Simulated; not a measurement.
Reaction (ligand exchange at the Si–C bond): `NC[SiH2]P` + `CCO` → `CCO[SiH2]P` + CH₃NH₂

Gas-phase electronic energies from the program, PBE0-D4/def2-TZVP geometries. CCSD(T)/CBS is the MP2 limit (def2-TZVPP, def2-QZVPP) plus CCSD(T) − MP2 in def2-TZVPP, frozen cores. Functionals use def2-TZVPP. B3LYP here is the variant with VWN-RPA as its local correlation; programs differ in this. Each species was taken in one conformer, which may not be the lowest.

| level | ΔE (kJ/mol) |
| --- | --- |
| B3LYP-D4 | -104.6 |
| ωB97X-V | -102.1 |
| HF/def2-TZVPP | -121.2 |
| MP2/def2-TZVPP | -104.5 |
| SCS-MP2/def2-TZVPP | -108.2 |
| HF/def2-QZVPP | -122.6 |
| MP2/def2-QZVPP | -104.7 |
| HF/CBS(def2) | -122.8 |

**Question.** What does CCSD(T)/CBS give? (Best estimate.)

**Answer.** The program gave: -102.5 kJ/mol. The listed levels differ from it by -2.1, 0.4, -18.7, -2.0, -5.7, -20.1, -2.2, -20.3 kJ/mol.

Largest T1 diagnostic among the species: 0.012.

In def2-TZVPP, CCSD(T) changes the Hartree–Fock value by +18.4 kJ/mol (the triples alone add +2.2 kJ/mol) and MP2 changes it by +16.7 kJ/mol. From PBE to PBE0 (25 % exact exchange), in def2-TZVPP and without D4, ΔE moves by −3.3 kJ/mol.

CCSD(T)/CBS has its own doubt, a few kJ/mol and more with outer-core shells, so smaller differences from it don't rank the levels.

Wall-clock times of runs on species here (7 to 14 atoms): PBE0-D4/def2-TZVPP single point (4 runs), 1.1 to 2.9 s each; CCSD(T)/def2-TZVPP single point (4 runs), 7 s to 6.5 min each. They ran on 2 to 4 threads of Arm Neoverse V2 or Intel Xeon Platinum 8488C (where recorded). Some hosts were shared, and the program was a development build.
